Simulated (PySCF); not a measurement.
In(H)(OMe)2 (C₂H₇InO₂), SMILES [O](C)[InH][O]C.

Geometry optimised at r2SCAN-D4/def2-SVP. The structure was generated by enumeration; whether it is a known compound was not checked. The def2 effective core potentials stand for the cores of In; spin–orbit coupling is left out. One conformer was computed; it need not be the lowest.

Vertical ionisation energy (IE) and electron affinity (EA) in eV. Rows of orbital energies are one-electron estimates. Where ΔSCF, EOM or ADC give a negative EA the extra electron is unbound and the value depends on the basis.

```csv
level,IE,EA
"−ε(HOMO), −ε(LUMO), M06-2X/def2-TZVP (PySCF)",8.82,0.81
"−ε(HOMO), −ε(LUMO), PBE/def2-TZVP (PySCF)",[?],[?]
```

Q: What belongs in the gaps? (An estimate is asked for; the answer gives what the named calculation found.)

A: 
- −ε(HOMO), −ε(LUMO), PBE/def2-TZVP (PySCF), IE: 5.77
- −ε(HOMO), −ε(LUMO), PBE/def2-TZVP (PySCF), EA: 2.00
